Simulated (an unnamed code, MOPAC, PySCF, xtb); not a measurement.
Complex: H2O (SMILES O) (first 3 atoms) with CHF3 (SMILES FC(F)F); geometry from B3LYP-D3(BJ)/def2-TZVP, rigid monomers moved along the line of their centres of mass till O1···H8 is 3.06 Å.
(charge 0, multiplicity 1):
```xyz
8

O      0.20833    -0.05705     0.03326
H      0.33080     0.77345    -0.43858
H      0.69397    -0.71782    -0.47160
F      0.62574     1.13476     4.54162
C      0.23423    -0.09558     4.16408
F     -0.88900    -0.39922     4.83601
F      1.18954    -0.96711     4.53438
H      0.07401    -0.13448     3.08756
```

Counterpoise-corrected where a basis set is named; no monomer relaxation. Rows marked so take none.

Correlated levels freeze the cores. CBS: X⁻³ extrapolation of the correlation energy, Hartree–Fock from the larger set. Rows in 6-311+G** carry no dispersion term and start afresh at each structure. The state that PM3, PM7 reach isn't checked; PM7 holds dispersion and hydrogen-bond terms.

Codes used: unnamed code (Gaussian basis) for Hartree–Fock, density functionals and correlated methods; MOPAC for PM3, PM7 (differences of heats of formation); PySCF for 6-311+G** rows, the dispersion terms; xtb for the GFN methods. Each number belongs to the level named beside it.

| level | interaction energy (kcal/mol) |
|---|---|
| PM3 | -1.28 |
| PM7 | -1.94 |
| GFN1-xTB | -2.08 |
| PBE/def2-TZVPPD | -1.89 |
| PBE-D3(BJ)/def2-TZVPPD | -2.08 |
| B3LYP/6-311+G** (no counterpoise) | … |
| MP2/aug-cc-pVTZ | -2.08 |
| CCSD(T)/aug-cc-pVDZ | -2.06 |
| MP2/CBS(aug-cc-pVDZ, aug-cc-pVTZ) + ΔCCSD(T)/aug-cc-pVDZ | -2.12 |

**Question.** Fill in the missing entries.

**Answer.** 
- B3LYP/6-311+G** (no counterpoise), interaction energy (kcal/mol): -2.33

The unnamed code is an electronic-structure program.
